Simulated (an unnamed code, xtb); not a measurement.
## C3H8BCl: which of two structures lies lower

We compare X, `BC[C@@H](C)Cl`, a singlet, with Y, a singlet given by its coordinates. Both are isolated molecules in the gas phase, relaxed with B3LYP-D3(BJ)/def2-SVP; the shapes shown needn't be the lowest conformers.

X (Å):

```xyz
13

C     0.3728    1.6483    0.3236
C     0.8229    0.2811    0.8155
C     1.5646   -0.5235   -0.2392
B    -0.7701    1.6850   -0.7353
Cl    1.9061    0.4696    2.2846
H    -1.4674    0.7202   -0.9487
H    -1.0163    2.7154   -1.3135
H     1.2398    2.2649    0.0263
H    -0.0797    2.2197    1.1657
H    -0.0401   -0.2879    1.1889
H     0.9054   -0.6976   -1.1062
H     2.4577    0.0203   -0.5842
H     1.8837   -1.4987    0.1550
```

Y (Å):

```yaml
atoms:
  - { symbol: C, position_ang: [-0.2308, -1.4364, 1.3932] }
  - { symbol: C, position_ang: [0.8895, -0.9604, 0.4956] }
  - { symbol: C, position_ang: [0.3162, -0.2011, -0.7057] }
  - { symbol: B, position_ang: [-1.0338, -2.7482, 1.1043] }
  - { symbol: Cl, position_ang: [0.4250, -2.4941, 2.8103] }
  - { symbol: H, position_ang: [-0.5604, -3.5580, 0.3474] }
  - { symbol: H, position_ang: [-2.1257, -2.9075, 1.5844] }
  - { symbol: H, position_ang: [-0.7647, -0.6140, 1.8868] }
  - { symbol: H, position_ang: [1.4713, -1.8295, 0.1498] }
  - { symbol: H, position_ang: [1.5799, -0.3089, 1.0573] }
  - { symbol: H, position_ang: [-0.3467, -0.8454, -1.3053] }
  - { symbol: H, position_ang: [-0.2677, 0.6781, -0.3872] }
  - { symbol: H, position_ang: [1.1241, 0.1550, -1.3629] }
```

Close contacts (Å): C1–C2 1.51, C1–B4 1.56, C1–Cl5 1.89, C2–C3 1.53, B4–Cl5 2.26, C1–H8 1.10, C2–H9 1.10, C2–H10 1.10, C3–H11 1.10, C3–H12 1.10, C3–H13 1.10, B4–H6 1.21, B4–H7 1.20.

Which of the two would you expect CCSD(T)/def2-SVP + ΔMP2/def2-TZVPP electronic energies to favour?

Structure Y; the calculation gives E(Y) − E(X) = −1.42 kcal/mol.

Level by level:

| level | geometry | E(Y) − E(X) (kcal/mol) | departure from the last row (kcal/mol) | job, with rough time for the two |
| --- | --- | --- | --- | --- |
| GFN2-xTB | GFN2-xTB | −3.60 | −2.18 | optimisation |
| HF/STO-3G | GFN2-xTB | +7.21 | +8.63 | single point, 0.36 s |
| r2SCAN-D4/def2-SVP | GFN2-xTB | +0.97 | +2.39 | single point, 2.8 s |
| B3LYP-D3(BJ)/def2-SVP | B3LYP-D3(BJ)/def2-SVP | −0.91 | +0.51 | optimisation, 31 s |
| HF/def2-SVP | B3LYP-D3(BJ)/def2-SVP | +2.14 | +3.56 | part of the CCSD(T) run |
| MP2/def2-SVP | B3LYP-D3(BJ)/def2-SVP | −0.51 | +0.92 | part of the CCSD(T) run |
| CCSD(T)/def2-SVP | B3LYP-D3(BJ)/def2-SVP | −1.05 | +0.37 | single point |
| CCSD(T)/def2-SVP + ΔMP2/def2-TZVPP | B3LYP-D3(BJ)/def2-SVP | −1.42 |  | single point, 27 s |

HF/STO-3G, r2SCAN-D4/def2-SVP, HF/def2-SVP put the two in the other order. The largest departure from CCSD(T)/def2-SVP + ΔMP2/def2-TZVPP is that of HF/STO-3G, 8.63 kcal/mol. The last row adds to CCSD(T) the change of the MP2 difference between the two basis sets, here −0.37 kcal/mol.

With thermal terms from frequencies at re-optimised GFN2-xTB minima (ideal gas, soft modes damped towards free rotors, one conformer each, 298.15 K, 1 atm): on the last row, ΔE + ΔZPE = −0.01, ΔH = −0.32, ΔG = +0.27 kcal/mol. In free energy the two are nearly level.

The correlated steps freeze 9 core orbitals. Mirror images aren't counted in ΔG. Codes used: unnamed code, xtb 6.7.1; the last row on 2 threads of Intel(R) Xeon(R) 6975P-C (Granite Rapids) on a shared host.
